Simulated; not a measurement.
Tetramethylammonium bromide, `C[N+](C)(C)C.[Br-]`. Total charge 0; triplet. Geometry B3LYP-D4/def2-SVP, that of the neutral singlet; atoms count from 1.

```xyz
18

C    -0.227    0.483   -1.624
N    -0.029    0.062   -0.208
C    -1.172    0.552    0.643
C     1.257    0.635    0.329
C     0.034   -1.441   -0.118
H    -0.265    1.579   -1.672
H     0.611    0.113   -2.230
H    -1.170    0.062   -1.997
H    -2.102    0.118    0.254
H    -0.969    0.212    1.680
H    -1.206    1.647    0.577
H     2.084    0.268   -0.292
H     1.196    1.730    0.273
H     1.350    0.287    1.378
H     0.878   -1.788   -0.729
H    -0.909   -1.850   -0.504
H     0.179   -1.693    0.953
Br    0.459   -0.978    3.288
```

At PBE0-D4/def2-TZVP a singlet of charge 0 lies 5.25 eV below the triplet at the same geometry.

Estimate the Mulliken populations from the PBE0/def2-TZVP orbitals of the program.


```
atom  charge (e)  spin (α − β)
  C1        0.04         -0.33
  N2       -0.01          0.09
  C3        0.04         -0.27
  C4        0.04         -0.27
  C5        0.04         -0.27
  H6       -0.04          0.22
  H7       -0.04          0.22
  H8       -0.04          0.22
  H9       -0.03          0.22
 H10        0.07          0.06
 H11       -0.03          0.22
 H12       -0.03          0.22
 H13       -0.03          0.22
 H14        0.07          0.06
 H15       -0.03          0.22
 H16       -0.03          0.22
 H17        0.07          0.06
Br18       -0.03          0.92
```
Mulliken values depend strongly on the basis.

Where does the spin sit?

Summed by element: C -1.15, N 0.09, H 2.13, Br 0.92, of 2 unpaired in all. Largest on single atoms: Br18 0.92, C1 -0.33, C3 -0.27.

And the Mayer bond orders between heavy atoms (over 0.3)?

C1–N2 0.91 (1.49 Å); N2–C3 0.93 (1.51 Å); N2–C4 0.93 (1.51 Å); N2–C5 0.93 (1.51 Å).
